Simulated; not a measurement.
Computed with an electronic-structure code on PBE0-D4/def2-TZVP structures; ΔE is electronic, products minus reactants. CBS: MP2 limit from def2 TZ/QZ plus the TZ coupled-cluster correction, frozen cores. This one scheme is used for every species. DFT in def2-TZVPP. For Ga, Se outer-core shells are correlated without core-valence functions, which leaves a few kJ/mol of doubt a bond. Scalar relativity is left out up to krypton. Each species was taken in one conformer, which may not be the lowest.

Reaction (substitution at a C–C bond): `C=C[CH2][Ga]([F])[F]` + H₂Se → `[F][Ga]([F])[CH2][SeH]` + `C=C`

`C=C[CH2][Ga]([F])[F]`:

Cartesian coordinates in Å:
```
C -0.777 0.237 -1.507
C -0.511 0.999 -0.456
C 0.196 0.588 0.794
Ga 0.799 -1.261 0.904
F 0.619 -2.530 -0.286
F 1.643 -1.871 2.308
H -1.299 0.641 -2.366
H -0.489 -0.810 -1.556
H -0.829 2.041 -0.477
H -0.435 0.757 1.675
H 1.083 1.210 0.966
```

H₂Se:

Z-matrix (Å, degrees):
```
Se
H 1 1.467
H 1 1.467 2 91.2
```

`[F][Ga]([F])[CH2][SeH]`:

Z-matrix (Å, degrees):
```
Ga
F 1 1.743
C 1 1.934 2 125.4
F 1 1.747 2 112.5 3 -174.8
Se 1 3.039 2 122.3 3 -47.7
H 3 1.089 1 111.2 2 12.6
H 3 1.086 1 116.6 2 139.7
H 5 1.470 1 77.7 2 -136.8
```

`C=C`:

Cartesian coordinates in Å:
```
C -0.385 -0.104 0.528
C 0.385 0.104 -0.528
H -0.806 0.718 1.096
H -0.628 -1.105 0.868
H 0.806 -0.718 -1.097
H 0.628 1.105 -0.868
```

CCSD(T)/CBS gives +15.4 kJ/mol.

Question: Another level gave +17.7 kJ/mol. Which?
A. CAM-B3LYP-D4/def2-TZVPP
B. PBE-D4/def2-TZVPP
C. LDA (SPW92)/def2-TZVPP
D. MP2/def2-TZVPP

Answer: B. PBE-D4 17.7, LDA (SPW92) 31.5, CAM-B3LYP-D4 22.2, MP2/def2-TZVPP 12.6 kJ/mol.

Question: What do rigid-rotor, harmonic-oscillator terms from PBE0-D4/def2-TZVP frequencies (298.15 K, 1 bar) make of the CCSD(T)/CBS value? (Best estimate.)

Answer: Computed: ΔZPE = +6.6 kJ/mol, ΔH = +21.4 kJ/mol, ΔS = -1 J/(mol·K), ΔG = +21.7 kJ/mol. Modes under 50 cm⁻¹ make the entropy rough.

Largest T1 diagnostic among the species: 0.013.

At CCSD(T), def2-SVP lies +12.4 kJ/mol from the extrapolated value and def2-TZVPP −1.6 kJ/mol. Leaving LDA and LC-ωPBE aside and taking each functional with its dispersion term where it has one, the values, not all of them listed here, spread over 7.4 kJ/mol, from B2PLYP to CAM-B3LYP-D4. LDA lies +14.5 kJ/mol from PBE without D4.

CCSD(T)/CBS has its own doubt, a few kJ/mol and more with outer-core shells, so smaller differences from it don't rank the levels.

Wall times of runs on species here (3 to 11 atoms): PBE-D4/def2-TZVPP single point (4 runs), 0.65 to 3 s each; PBE0-D4/def2-TZVPP single point (4 runs), 0.5 to 4.6 s each; CAM-B3LYP-D4/def2-TZVPP single point (4 runs), 0.75 to 5.5 s each; CCSD(T)/def2-SVP single point (4 runs), 0.35 to 17 s each; PBE0-D4/def2-TZVP relaxation (4 runs), 2.9 s to 3.1 min each; CCSD(T)/def2-TZVPP single point (4 runs), 1.4 s to 6.9 min each. They ran on 2 to 4 threads of AMD EPYC 7R13 or Arm Neoverse V2. The hosts were shared, and the program was a development build.
